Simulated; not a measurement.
The numbers below are computed, except where a source is named.
Bh+, 106 electrons, occupied as [Rn] 5f14 6d4 6f2 (not the ground configuration).

Level of theory: Dirac Kohn-Sham, SOGGA, spin-unpolarised, spherical densities, finite nucleus; open shells fill j = l - 1/2 first; Fermi nuclear charge, rms radius 5.97 fm (estimated from 0.836 A^(1/3) + 0.57 fm) (a radial shooting solver on a logarithmic mesh with Libxc functionals).

Energy parts (eV):
part                       energy
total                 -1136917.53
kinetic                1546621.93
electron-nucleus      -3076585.90
Hartree                 410179.46
exchange-correlation    -17133.02

Orbitals (lengths in bohr, moments of r in powers of bohr; <r^-3> diverges for s and p1/2; r(90%) holds 90 % of the orbital's charge):
| orbital | occ. | eigenvalue (eV) | r(90%) | <1/r> | <r^-3> |
|---|---|---|---|---|---|
| 1s1/2 | 2 | -169212.9 | 0.0202 | 166.1 | - |
| 2s1/2 | 2 | -33640.83 | 0.0706 | 43.77 | - |
| 2p1/2 | 2 | -32703.78 | 0.0600 | 44.10 | - |
| 2p3/2 | 4 | -24317.65 | 0.0767 | 27.21 | 62070 |
| 3s1/2 | 2 | -8901.582 | 0.172 | 15.53 | - |
| 3p1/2 | 2 | -8450.442 | 0.164 | 15.52 | - |
| 3p3/2 | 4 | -6444.404 | 0.195 | 11.02 | 16490 |
| 3d3/2 | 4 | -5735.731 | 0.173 | 10.92 | 2979 |
| 3d5/2 | 6 | -5373.497 | 0.181 | 10.19 | 2063 |
| 4s1/2 | 2 | -2481.323 | 0.357 | 6.636 | - |
| 4p1/2 | 2 | -2264.472 | 0.355 | 6.548 | - |
| 4p3/2 | 4 | -1703.646 | 0.412 | 5.013 | 4723 |
| 4d3/2 | 4 | -1364.039 | 0.411 | 4.845 | 827.1 |
| 4d5/2 | 6 | -1269.192 | 0.426 | 4.584 | 553.3 |
| 4f5/2 | 6 | -822.1128 | 0.412 | 4.362 | 148.0 |
| 4f7/2 | 8 | -794.7706 | 0.419 | 4.264 | 135.2 |
| 5s1/2 | 2 | -621.2679 | 0.700 | 3.049 | - |
| 5p1/2 | 2 | -527.1781 | 0.721 | 2.943 | - |
| 5p3/2 | 4 | -372.7561 | 0.840 | 2.346 | 1291 |
| 5d3/2 | 4 | -235.3895 | 0.917 | 2.135 | 199.9 |
| 5d5/2 | 6 | -213.0227 | 0.957 | 2.027 | 130.7 |
| 6s1/2 | 2 | -114.5276 | 1.49 | 1.306 | - |
| 6p1/2 | 2 | -83.4329 | 1.64 | 1.189 | - |
| 5f5/2 | 6 | -55.6926 | 1.26 | 1.596 | 23.09 |
| 6p3/2 | 4 | -55.5723 | 2.00 | 0.9350 | 216.3 |
| 5f7/2 | 8 | -51.6022 | 1.30 | 1.552 | 20.57 |
| 6d3/2 | 4 | -21.7337 | 2.79 | 0.6822 | 19.27 |
| 7s1/2 | 0 | -21.1134 | 3.62 | 0.5051 | - |
| 6d5/2 | 0 | -19.6508 | 2.96 | 0.6405 | 11.95 |
| 7p1/2 | 0 | -14.3003 | 4.35 | 0.4247 | - |
| 7p3/2 | 0 | -10.8050 | 5.33 | 0.3417 | 27.31 |
| 6f5/2 | 2 | -3.1224 | 9.43 | 0.1879 | 0.09642 |
| 6f7/2 | 0 | -3.1064 | 9.48 | 0.1862 | 0.09131 |

The highest occupied level is 6f5/2 at -3.122 eV. The configuration is held as typed, so some empty levels lie below it. The density falls to 0.001 e/bohr^3 at r = 5.30 bohr. Summed over all electrons, <r^2> = 143.3 bohr^2, which gives a Langevin (diamagnetic) susceptibility term of -113 x 10^-6 cm^3/mol. The electron density at the nucleus is 2.241e+07 e/bohr^3.

Time and hardware: the run behind this took 0.22 s on one thread (processor not recorded).
